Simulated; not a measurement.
Values are calculated unless marked as measured or tabulated.
Hs, configuration [Rn] 5f14 6d6 7s2 (the NIST ground configuration). Code: a radial shooting solver on a logarithmic mesh with Libxc functionals. Model: scalar-relativistic Kohn-Sham, PBE, spin-polarised, spherical densities, finite nucleus; open shells are filled with parallel spins first (spin-orbit coupling, left out, can overturn this in heavy ions); Fermi nuclear charge, rms radius 5.97 fm (estimated from 0.836 A^(1/3) + 0.57 fm).

Radial electron density D(r) = 4 pi r^2 rho(r):

| r (bohr) | D(r) (e/bohr) | spin D(r) |
|---|---|---|
| 0.0006463 | 33.95 | 0.00000921 |
| 0.0009044 | 49.03 | 0.0000124 |
| 0.001256 | 68.39 | 0.0000149 |
| 0.001757 | 92.91 | 0.0000141 |
| 0.002439 | 119.8 | 0.00000253 |
| 0.003413 | 146.0 | -0.0000384 |
| 0.004738 | 163.5 | -0.000144 |
| 0.00663 | 165.9 | -0.000388 |
| 0.009203 | 153.2 | -0.000817 |
| 0.01288 | 141.4 | -0.00123 |
| 0.01788 | 157.3 | -0.000119 |
| 0.02502 | 202.5 | 0.00805 |
| 0.03473 | 222.9 | 0.0343 |
| 0.04821 | 189.9 | 0.0852 |
| 0.06746 | 184.5 | 0.122 |
| 0.09365 | 221.5 | 0.0569 |
| 0.131 | 174.8 | -0.0163 |
| 0.1819 | 153.6 | 0.146 |
| 0.2546 | 161.1 | 0.129 |
| 0.3534 | 83.15 | 0.0352 |
| 0.4945 | 67.56 | 0.445 |
| 0.6865 | 54.04 | 0.0169 |
| 0.9606 | 28.15 | 0.446 |
| 1.333 | 14.37 | 2.16 |
| 1.866 | 6.370 | 2.32 |
| 2.59 | 2.812 | 1.15 |
| 3.596 | 0.9294 | 0.282 |
| 5.032 | 0.1589 | 0.0245 |
| 6.985 | 0.01245 | -0.000245 |
| 9.775 | 0.0002997 | -0.0000739 |

D(r) has 5 maxima, at r = 0.00588, 0.0331, 0.0952, 0.226, 0.523 bohr, and minima at 0.0131, 0.0584, 0.164, 0.439 bohr, inside which lie 1.78, 10.54, 30.35, 63.01 electrons.

The calculation behind this took 0.56 s on one thread (processor not recorded).
